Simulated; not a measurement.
Ionisation ladder of lawrencium, from Lr to Lr3+. Each ion is in the ground configuration listed by NIST, and IE = E(next ion) - E(this ion). Calculated with a radial shooting solver on a logarithmic mesh with Libxc functionals: scalar-relativistic Kohn-Sham, r2SCAN, spin-polarised, spherical densities, finite nucleus; open shells are filled with parallel spins first (spin-orbit coupling, left out, can overturn this in heavy ions); meta-GGA in the generalised Kohn-Sham scheme; Fermi nuclear charge, rms radius 5.95 fm (estimated from 0.836 A^(1/3) + 0.57 fm).

| species | configuration | IE, Delta-SCF (eV) | -e(HOMO) (eV) | HOMO | <r> HOMO (bohr) |
|---|---|---|---|---|---|
| Lr | [Rn] 5f14 7s2 7p1 | ? | 2.209 | 7p up | 5.04 |
| Lr+ | [Rn] 5f14 7s2 | 14.219 | 11.528 | 7s | 3.21 |
| Lr2+ | [Rn] 5f14 7s1 | 21.637 | 18.721 | 7s up | 3.00 |
| Lr3+ | [Rn] 5f14 | ? | 37.752 | 5f | 0.979 |

Estimate the withheld Delta-SCF values.

Answer. Lr: 4.003 eV (NIST 4.96); Lr3+: 46.298 eV (NIST 43.6).

Cost: 5 timed runs behind this needed 0.41 to 5.1 s of wall time each (median 0.43 s), on one thread (processor not recorded).
